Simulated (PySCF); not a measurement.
Several orderings of computed values.

Species are written as SMILES; each is one conformer at its optimised geometry, gas phase, non-relativistic unless stated; the electronic structure was computed with PySCF and density fitting.

Dipoles, sizes and rotational constants follow the conformer. The torsions of the flexible species, by atom-mapped SMILES:
- `[CH2:1]=[CH:2][CH2:3][CH2:4][NH:5][CH2:6][CH3:7]`: C1–C2–C3–C4 116°, C2–C3–C4–N5 -69°, C3–C4–N5–C6 176°, C4–N5–C6–C7 -179°
- `[F:1][C+:2]1[CH:3][C@@H:4]1[SiH2:5][CH2:6][Cl:7]`: C3–C4–Si5–C6 -78°, C4–Si5–C6–Cl7 26°
- `[CH3:1][Si@H:2]([O:3][SiH2:4])[O:5][SiH2:6][Cl:7]`: C1–Si2–O3–Si4 -77°, C1–Si2–O5–Si6 117°, Si2–O5–Si6–Cl7 -32°
- `[SiH2:1][CH2:2][O:3][SiH2:4][O:5][SiH2:6][Cl:7]`: Si1–C2–O3–Si4 -80°, C2–O3–Si4–O5 179°, O3–Si4–O5–Si6 -40°, Si4–O5–Si6–Cl7 -54°
- `[O:1]=[P:2]([O-:3])([C:4]([F:5])([F:6])[F:7])[C:8]([F:9])([F:10])[F:11]`: O1–P2–C4–F5 50°, O1–P2–C8–F9 -50°
- `[CH3:1][C+:2]=[C:3][CH2:4][CH:5]=[S:6]`: C3–C4–C5–S6 137°
- `[NH2:1][Si@@H:2]1[N:3][SiH2:4][NH:5]1`: H–N1–Si2–N3 25°, H–N1–Si2–N3 -112°

Question: Rank by smallest rotational constant, lowest first (GFN2-xTB).
A. `C[Si@H](O[SiH2])O[SiH2]Cl` [radical]
B. `N[Si@@H]1[N][SiH2]N1` [radical]
C. `[SiH2]CO[SiH2]O[SiH2]Cl` [radical]
D. `C=CCCNCC`
E. `F[C+]1[CH][C@@H]1[SiH2]CCl` [radical]
F. `O=P([O-])(C(F)(F)F)C(F)(F)F`
G. `[C](=[C+]C)CC=S` [radical]

Answer: C (0.476 GHz), A (0.650 GHz), F (0.740 GHz), G (0.926 GHz), D (1.046 GHz), E (1.197 GHz), B (2.047 GHz).

Question: Rank by isotropic g value, lowest first (unrestricted B3LYP/pcH-1, mean-field spin–orbit at GFN2-xTB geometries).
A. `[SiH2]CO[SiH2]O[SiH2]Cl` [radical]
B. `N[Si@@H]1[N][SiH2]N1` [radical]
C. `[C+](C)=[C]CC=S` [radical]
D. `F[C+]1[CH][C@@H]1[SiH2]CCl` [radical]

Answer: A (2.00326), B (2.00397), D (2.00679), C (2.00715).

Timing: 7 timed runs behind this (inputs of 11 to 20 atoms) needed 35 s to 2.2 min of wall time each (median 81 s), on one thread of various Arm Neoverse and Intel Xeon processors (where recorded). Some hosts were shared with other jobs.
